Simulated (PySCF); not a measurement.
## Ra(85+) (radium, charge +85) across methods

[He] 2s1, 2S determinant. Calculation: PySCF 2.14, in an even-tempered Gaussian basis (17 s from 73 bohr⁻², ratio 2.2; 8 p from 110 bohr⁻², ratio 2.4; 5 d from 330 bohr⁻², ratio 2.4; 5 f from 500 bohr⁻², ratio 2.4; 4 g from 750 bohr⁻², ratio 2.4); no relativity, point nucleus.

```json
{"method": "M06-2X", "E (hartree)": "-8622.39", "mean ε 1s α (eV)": "-103118.0", "mean ε 1s β (eV)": "-103081.8", "mean ε 2s α (eV)": "-25331.4", "Σ⟨r²⟩ (bohr²)": "0.006361", "⟨S²⟩": "0.750"}
{"method": "PBE", "E (hartree)": "-8621.52", "mean ε 1s α (eV)": "-102841.3", "mean ε 1s β (eV)": "-102815.8", "mean ε 2s α (eV)": "-25264.5", "Σ⟨r²⟩ (bohr²)": "0.006362", "⟨S²⟩": "0.750"}
{"method": "LDA", "E (hartree)": "-8614.44", "mean ε 1s α (eV)": "-102770.4", "mean ε 1s β (eV)": "-102743.0", "mean ε 2s α (eV)": "-25248.8", "Σ⟨r²⟩ (bohr²)": "0.006366", "⟨S²⟩": "0.750"}
{"method": "UHF", "E (hartree)": "-8622.34255", "mean ε 1s α (eV)": "-103426.4", "mean ε 1s β (eV)": "-103375.0", "mean ε 2s α (eV)": "-25394.6", "Σ⟨r²⟩ (bohr²)": "0.006363", "⟨S²⟩": "0.750"}
{"method": "r2SCAN", "E (hartree)": "-8622.20", "mean ε 1s α (eV)": "-102905.1", "mean ε 1s β (eV)": "-102883.0", "mean ε 2s α (eV)": "-25273.2", "Σ⟨r²⟩ (bohr²)": "0.006363", "⟨S²⟩": "0.750"}
{"method": "PBEsol", "E (hartree)": "-8618.87", "mean ε 1s α (eV)": "-102811.3", "mean ε 1s β (eV)": "-102786.7", "mean ε 2s α (eV)": "-25257.9", "Σ⟨r²⟩ (bohr²)": "0.006364", "⟨S²⟩": "0.750"}
{"method": "PBE0", "E (hartree)": "-8621.74", "mean ε 1s α (eV)": "-102987.8", "mean ε 1s β (eV)": "-102955.8", "mean ε 2s α (eV)": "-25297.2", "Σ⟨r²⟩ (bohr²)": "0.006363", "⟨S²⟩": "0.750"}
```

A non-relativistic calculation at this Z misses sizeable relativistic shifts.
